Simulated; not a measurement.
Two isomers of CH7NSiZn: A = `C[N]([SiH3])[ZnH]`, B = `N[CH2][Zn][SiH3]`.

Program: an electronic-structure code. Geometries: PBE0-D4/def2-TZVP. ΔE: electronic, gas phase. CBS: MP2 limit from def2 TZ/QZ plus the TZ coupled-cluster correction, frozen cores. Functionals use def2-TZVPP. B3LYP here is the variant with VWN-RPA as its local correlation; programs differ in this. Scalar relativity is left out up to krypton. Each species was taken in one conformer, which may not be the lowest.

Question: Which is lower in electronic energy at CCSD(T)/CBS, and by how much? (Best estimate.)

Answer: The calculation gave: A, by 94.8 kJ/mol.

Question: Give E(B) − E(A) in kJ/mol with CCSD(T)/def2-TZVPP, BLYP-D4, B3LYP, CCSD(T)/def2-SVP, r2SCAN-D4, LDA (SPW92), MP2/def2-TZVPP. (Best estimate.)

Answer: Computed: CCSD(T)/def2-TZVPP 99.5, BLYP-D4 84.5, B3LYP 81.3, CCSD(T)/def2-SVP 96.4, r2SCAN-D4 88.5, LDA (SPW92) 77.0, MP2/def2-TZVPP 109.2. None reverses the order clearly.

Largest T1 diagnostic: 0.015.

From PBE to PBE0 (25 % exact exchange), in def2-TZVPP and without D4, E(B) − E(A) moves by +10.6 kJ/mol. Leaving LDA and LC-ωPBE aside and taking each functional with its dispersion term where it has one, the values, not all of them listed here, spread over 34.1 kJ/mol, from PBE-D4 to BHLYP-D4. LDA lies +14.3 kJ/mol from PBE without D4.

Wall-clock times of runs on species here (11 atoms): BLYP-D4/def2-TZVPP single point (2 runs), 1.2 to 1.4 s each; PBE0-D4/def2-TZVP vibrational analysis (2 runs), 85 to 91 s each. They ran on 4 threads of Intel Xeon 6985P-C (where recorded). Some hosts were shared, and the program was a development build.
